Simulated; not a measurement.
Geometry optimisation, DFT PBE-D3(BJ), scalar-relativistic, plane waves, PAW.

input.yaml

```yaml
crystal:
  lattice:
    - [8.591347, 0.0, 0.0]
    - [4.295674, 7.440325, 0.0]
    - [0.0, 0.0, 15.676537]
  atoms:
    - { symbol: Al, position: [0.1111111, 0.1111111, 0.0637896] }
    - { symbol: Al, position: [0.4444444, 0.1111111, 0.0637896] }
    - { symbol: Al, position: [0.7777778, 0.1111111, 0.0637896] }
    - { symbol: Al, position: [0.1111111, 0.4444444, 0.0637896] }
    - { symbol: Al, position: [0.4444444, 0.4444444, 0.0637896] }
    - { symbol: Al, position: [0.7777778, 0.4444444, 0.0637896] }
    - { symbol: Al, position: [0.1111111, 0.7777778, 0.0637896] }
    - { symbol: Al, position: [0.4444444, 0.7777778, 0.0637896] }
    - { symbol: Al, position: [0.7777778, 0.7777778, 0.0637896] }
    - { symbol: Al, position: [-0.1111111, 0.2222222, 0.2129468] }
    - { symbol: Al, position: [0.2222222, 0.2222222, 0.2129468] }
    - { symbol: Al, position: [0.5555556, 0.2222222, 0.2129468] }
    - { symbol: Al, position: [-0.1111111, 0.5555556, 0.2129468] }
    - { symbol: Al, position: [0.2222222, 0.5555556, 0.2129468] }
    - { symbol: Al, position: [0.5555556, 0.5555556, 0.2129468] }
    - { symbol: Al, position: [-0.1111111, 0.8888889, 0.2129468] }
    - { symbol: Al, position: [0.2222222, 0.8888889, 0.2129468] }
    - { symbol: Al, position: [0.5555556, 0.8888889, 0.2129468] }
    - { symbol: Al, position: [0.0, 0.0, 0.362104] }
    - { symbol: Al, position: [0.3333333, 0.0, 0.362104] }
    - { symbol: Al, position: [0.6666667, 0.0, 0.362104] }
    - { symbol: Al, position: [0.0, 0.3333333, 0.362104] }
    - { symbol: Al, position: [0.3333333, 0.3333333, 0.362104] }
    - { symbol: Al, position: [0.6666667, 0.3333333, 0.362104] }
    - { symbol: Al, position: [0.0, 0.6666667, 0.362104] }
    - { symbol: Al, position: [0.3333333, 0.6666667, 0.362104] }
    - { symbol: Al, position: [0.6666667, 0.6666667, 0.362104] }
    - { symbol: Pd, position: [0.1151725, 0.7932418, 0.5011653] }
basis:
  ecutwfc: 420.0
kpoints:
  mp_grid: { grid: [2, 2, 1] }
hamiltonian:
  xc: pbe
  dispersion: d3bj
scf:
  occupations: { method: gaussian, width: 0.1 }
  lower_state_search: "off"
relax:
  f_tol: 0.03
  max_steps: 60
  adjacent_minimum: "off"
  constraints: [{ sites: [0, 1, 2, 3, 4, 5, 6, 7, 8] }]
```

Launched with:

```bash
$ dft run input.yaml --threads 2 --pin off --max-ram 5120MiB --backend cpu --events-out ev --progress --plain --runs-dir out
```

**Question.** Where does it end, and by what steps?

**Answer.** The run converged. Limits of this set-up: coarse k mesh, thin slab, slab without dipole correction. After 5 steps the energy has fallen by 1.015 eV; Pd28 moved furthest, 0.61 Å.

```csv
step,energy less start (eV),largest force component (eV/Å),accepted
0,0.0000,2.606,yes
1,-0.5374,1.911,yes
2,-0.8733,0.664,yes
3,-1.0012,0.310,yes
4,-0.9825,0.235,no
5,-1.0150,0.014,yes
```

```xyz
28
Lattice="8.5913 0.0000 0.0000 4.2957 7.4403 0.0000 0.0000 0.0000 15.6765" Properties=species:S:1:pos:R:3
Al 1.432 0.827 1.000
Al 4.296 0.827 1.000
Al 7.159 0.827 1.000
Al 2.864 3.307 1.000
Al 5.728 3.307 1.000
Al 8.591 3.307 1.000
Al 4.296 5.787 1.000
Al 7.159 5.787 1.000
Al 10.023 5.787 1.000
Al 0.002 1.673 3.330
Al 2.873 1.648 3.342
Al 5.719 1.649 3.339
Al 1.424 4.130 3.338
Al 4.295 4.121 3.368
Al 7.175 4.128 3.332
Al 2.851 6.621 3.367
Al 5.743 6.622 3.363
Al 8.591 6.625 3.343
Al -0.004 0.196 5.713
Al 2.894 0.018 5.701
Al 5.691 0.022 5.694
Al 1.452 2.478 5.665
Al 4.296 2.437 5.691
Al 7.144 2.474 5.663
Al 2.715 4.873 5.744
Al 5.890 4.861 5.721
Al 8.597 4.981 5.665
Pd 4.321 5.811 7.259
```

Run time: 71 s on 2 threads of Intel(R) Xeon(R) Platinum 8259CL CPU @ 2.50GHz (Skylake/Cascade Lake) (shared host), peak memory 1.7 GiB.
